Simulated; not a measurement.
`CN(C)c1ncc(-c2ncc(-c3ncc(-c4ncc(C#N)s4)s3)s2)s1` with charge -1. Charge -1, multiplicity 2. Geometry PBE-D4/def2-SVP, that of the neutral singlet.

Cartesian coordinates in Å:
```
C -6.146 1.315 -4.094
N -4.904 1.664 -3.421
C -4.603 3.062 -3.189
C -4.159 0.688 -2.839
N -4.399 -0.610 -2.949
C -3.468 -1.335 -2.283
C -2.468 -0.626 -1.618
C -1.378 -1.164 -0.857
N -1.182 -2.460 -0.645
C -0.079 -2.679 0.103
C 0.638 -1.548 0.510
C 1.834 -1.525 1.306
N 2.431 -2.608 1.787
C 3.535 -2.292 2.497
C 3.846 -0.931 2.598
C 4.963 -0.352 3.298
N 5.865 -1.062 3.964
C 6.804 -0.270 4.525
C 6.663 1.105 4.313
C 7.487 2.156 4.774
N 8.180 3.025 5.162
S 5.241 1.393 3.333
S 2.647 -0.005 1.728
S -0.155 -0.117 -0.109
S -2.738 1.099 -1.847
H -6.172 0.220 -4.234
H -7.031 1.622 -3.493
H -6.198 1.819 -5.082
H -3.505 3.228 -3.200
H -5.003 3.430 -2.215
H -5.046 3.671 -4.001
H -3.508 -2.434 -2.277
H 0.232 -3.699 0.373
H 4.151 -3.072 2.968
H 7.625 -0.706 5.113
```

Single mean-field runs in def2-TZVP are fitted with def2-universal-jkfit.

Problem. Estimate the α-spin orbital energies around the gap (eV) with PBE-D4/def2-TZVP, PBE0-D4/def2-TZVP.

Solution. 
| orbital | PBE-D4/def2-TZVP | PBE0-D4/def2-TZVP |
| --- | --- | --- |
| HOMO−5 | -3.69 | -4.95 |
| HOMO−4 | -3.51 | -4.86 |
| HOMO−3 | -3.45 | -4.66 |
| HOMO−2 | -2.74 | -3.77 |
| HOMO−1 | -1.93 | -2.77 |
| HOMO | -0.28 | -0.77 |
| LUMO | 0.45 | 0.93 |
| LUMO+1 | 0.92 | 1.82 |
| LUMO+2 | 1.24 | 1.96 |
| LUMO+3 | 1.39 | 2.35 |
| LUMO+4 | 1.76 | 2.61 |
| LUMO+5 | 1.85 | 2.71 |
| β HOMO | -1.80 | -2.54 |
| β LUMO | -0.04 | 0.65 |

Wall-clock times with 35 atoms in the input: PBE-D4/def2-TZVP single point, 18 s; PBE0-D4/def2-TZVP single point, 24 s. They ran on one NVIDIA H100 GPU, with 2 threads of AMD EPYC 7R13. Launch command: `dft run in.yaml --threads 2 --pin off --events-out ev --progress --plain --max-ram 32768MiB --backend cuda --devices 0, --max-vram 18GiB`. The times give a sense of scale, and aren't a controlled comparison. The hosts and some GPUs were shared with other jobs. The program was a development build.
